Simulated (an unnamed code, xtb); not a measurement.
**Cl2H2Si2: which of two structures lies lower**

Structure X: `Cl[Si][SiH2]Cl`, a singlet. Structure Y: a singlet given by its coordinates. Both are isolated molecules in the gas phase, relaxed with B3LYP-D3(BJ)/def2-SVP; the shapes shown needn't be the lowest conformers.

X (Å):

```xyz
6

Cl    1.0990   -2.4631    0.3695
Cl    0.6963    0.7012   -1.5758
Si   -0.3895    0.5416    0.2861
Si    1.7224   -0.4745    0.7812
H    -1.6387   -0.2193    0.0055
H    -0.7292    1.9372    0.6878
```

Y (Å):

```xyz
6

Cl    0.5385   -1.1490   -2.4769
Cl    0.8139   -0.6632    0.8147
Si   -1.7707    1.3966   -0.9661
Si    0.1062    0.1664   -0.9417
H    -1.4936    2.4433    0.0771
H    -1.6921    2.0936   -2.2960
```

Close contacts (Å): Cl1–Si4 2.07, Cl2–Si4 2.07, Si3–Si4 2.24, Si3–H5 1.50, Si3–H6 1.50.

Task: Estimate E(Y) − E(X) at the level CCSD(T)/def2-TZVP.

Result: Calculated at CCSD(T)/def2-TZVP: E(Y) − E(X) = +6.29 kJ/mol, so structure X lies lower.

How the difference moves with the method:

```json
{"level": "B3LYP-D3(BJ)/def2-SVP", "geometry": "B3LYP-D3(BJ)/def2-SVP", "E(Y) − E(X) (kJ/mol)": "+13.81", "departure from the last row (kJ/mol)": "+7.52", "job, with rough time for the two": "optimisation, 20 s"}
{"level": "HF/def2-TZVP", "geometry": "B3LYP-D3(BJ)/def2-SVP", "E(Y) − E(X) (kJ/mol)": "+40.58", "departure from the last row (kJ/mol)": "+34.29", "job, with rough time for the two": "part of the CCSD(T) run"}
{"level": "MP2/def2-TZVP", "geometry": "B3LYP-D3(BJ)/def2-SVP", "E(Y) − E(X) (kJ/mol)": "+7.04", "departure from the last row (kJ/mol)": "+0.75", "job, with rough time for the two": "part of the CCSD(T) run"}
{"level": "CCSD(T)/def2-TZVP", "geometry": "B3LYP-D3(BJ)/def2-SVP", "E(Y) − E(X) (kJ/mol)": "+6.29", "departure from the last row (kJ/mol)": "", "job, with rough time for the two": "single point, 20 s"}
```

The levels shown agree on the order. The largest departure from CCSD(T)/def2-TZVP is that of HF/def2-TZVP, 34.29 kJ/mol. Levels run at GFN2-xTB geometries aren't shown.

With harmonic frequencies from B3LYP-D3(BJ)/def2-SVP (ideal gas, rigid rotor, one conformer each, 298.15 K, 1 atm): on the last row, ΔE + ΔZPE = +3.75, ΔH = +4.11, ΔG = +4.20 kJ/mol.

The correlated steps freeze 20 core orbitals. Mirror images aren't counted in ΔG. Codes used: unnamed code; the last row on 2 threads of Intel(R) Xeon(R) 6975P-C (Granite Rapids) on a shared host.
